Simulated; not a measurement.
Problem. Species: Mc XXXVII. Configuration: [Xe] 4f14 5d(3/2: 4, 5/2: 5) 5f(5/2: 2, 7/2: 0) (not the ground configuration). Method: Dirac Kohn-Sham, PBE, spin-unpolarised, spherical densities, finite nucleus; Fermi nuclear charge, rms radius 6.1 fm (estimated from 0.836 A^(1/3) + 0.57 fm); computed with a radial shooting solver on a logarithmic mesh with Libxc functionals. Some entries of the table are withheld. Estimate them.

orbital,occ.,eigenvalue (eV),<1/r> (bohr^-1)
1s1/2,2,-207027.0,199.5
2s1/2,2,-43530.51,54.06
2p1/2,2,-42588.76,(1)
2p3/2,4,-29939.61,(2)
3s1/2,2,-12560.70,(3)
3p1/2,2,-12070.85,18.95
3p3/2,4,-8993.313,12.16
3d3/2,4,-8199.051,12.05
3d5/2,6,-7692.062,11.11
4s1/2,2,-4408.300,7.976
4p1/2,2,-4162.044,7.946
4p3/2,4,-3267.122,5.643
4d3/2,4,-2878.909,5.480
4d5/2,6,-2737.750,5.142
4f5/2,6,(4),4.942
4f7/2,8,(5),4.816
5s1/2,2,(6),3.802
5p1/2,2,-1806.962,3.730
5p3/2,4,-1520.031,2.876
5d3/2,4,-1345.732,2.728
5d5/2,5,-1301.392,2.602
5f5/2,2,-1086.900,(7)
5f7/2,0,-1074.649,(8)

Solution. 
(1) 2p1/2 <1/r> (bohr^-1): 55.28
(2) 2p3/2 <1/r> (bohr^-1): 29.69
(3) 3s1/2 <1/r> (bohr^-1): 18.77
(4) 4f5/2 eigenvalue (eV): -2232.998
(5) 4f7/2 eigenvalue (eV): -2190.528
(6) 5s1/2 eigenvalue (eV): -1921.896
(7) 5f5/2 <1/r> (bohr^-1): 2.393
(8) 5f7/2 <1/r> (bohr^-1): 2.351

Run time: the run behind this took 0.21 s (wall time) on one thread (processor not recorded).
